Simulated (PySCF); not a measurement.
These compounds are isomers of formula C3H10N2O2Si2.

A. SMILES C/C(C=O)=N\N[SiH2]O[SiH3]
B. `N[Si@@H]1CO[C@@H](C=O)[SiH2]N1`
C. `CO[C@@H](C#N)[Si@H](N)O[SiH3]`
D. SMILES N(=C)[SiH2][Si@H](OC)C(N)=O

Spectrum 1. 1H NMR (300 MHz, computed): δ 5.29 (s, 3H), 5.13 (d, 1H), 3.64 (s, 3H), 3.42 (d, 1H), 1.07 (br s, 2H). 13C{1H} NMR (computed): δ 122.2 (C), 62.4 (CH), 62.0 (CH3).

Spectrum 2. 1H NMR (300 MHz, computed): δ 10.18 (d, 1H), 5.07 (m, 1H), 4.90 (m, 1H), 4.78 (m, 1H), 4.19 (m, 1H), 4.07 (m, 1H), 3.32 (m, 1H), 0.71 (br s, 2H), -0.07 (br s, 1H). 13C{1H} NMR (computed): δ 209.8 (CH), 86.8 (CH), 63.3 (CH2).

Spectrum 3. 1H NMR (300 MHz, computed): δ 8.76 (m, 1H), 8.64 (m, 1H), 5.79 (br s, 2H), 5.48 (m, 1H), 5.22 (m, 1H), 5.05 (m, 1H), 4.02 (s, 3H). 13C{1H} NMR (computed): δ 184.2 (C), 173.2 (CH2), 54.2 (CH3).

Spectrum 4. 1H NMR (300 MHz, computed): δ 9.41 (s, 1H), 5.75 (br s, 1H), 5.43 (s, 2H), 5.26 (s, 3H), 1.89 (s, 3H). 13C{1H} NMR (computed): δ 195.8 (CH), 148.8 (C), 4.6 (CH3).

[PySCF 2.14: shielding tensors at PBE0/pcSseg-1 (GIAO); GFN2-xTB structure; relativity neglected; one conformer; isolated molecule; equivalent nuclei averaged]

Shifts are taken against calculated references (same method and geometry level): TMS for 1H (31.72 ppm), 13C (186.93 ppm). Where no couplings were computed, multiplicities follow the n + 1 count of equivalent neighbours, and m marks all less simple cases (inequivalent or close neighbours, rings, F or P nearby). Acid and N–H amide carbonyl carbons lie up to 10 ppm further downfield in solution (hydrogen bonding). Shifts are as computed. Against solution values, carbons near 30 ppm lie about +3 ppm off and those near 130 ppm about +5 ppm. Of 1309 compounds with measured shifts, 239 miss one by over three times the rms of a fit or turn the order of signals round; such compounds aren't used in these exercises. OH and NH positions are gas-phase values without hydrogen bonding to other molecules.

**Question.** Which spectrum belongs to which compound?

**Answer.** 1–C, 2–B, 3–D, 4–A.

- Spectrum 1 (C): 3 13C signals; δC 122.2 is a nitrile carbon; δC 62.4 is an sp3 CH bonded to O and Si, α to a nitrile.
- Spectrum 2 (B): 3 13C signals; δC 209.8 is an aldehyde carbonyl carbon; δC 86.8 is an sp3 CH bonded to O and Si, α to a carbonyl.
- Spectrum 3 (D): 3 13C signals; δC 54.2 is a methyl carbon bonded to O; δH 5.79 is the hydrogen on an amide-type nitrogen.
- Spectrum 4 (A): 3 13C signals; δC 195.8 is an aldehyde carbonyl carbon; δC 4.6 is a methyl carbon.

Time and hardware: 4 timed runs behind this (PBE0/pcSseg-1 NMR shielding; inputs of 19 atoms) took 68 s to 1.9 min of wall time each, on one thread of Arm Neoverse N1 or Arm Neoverse V1. The hosts were shared with other jobs, which can slow a run.
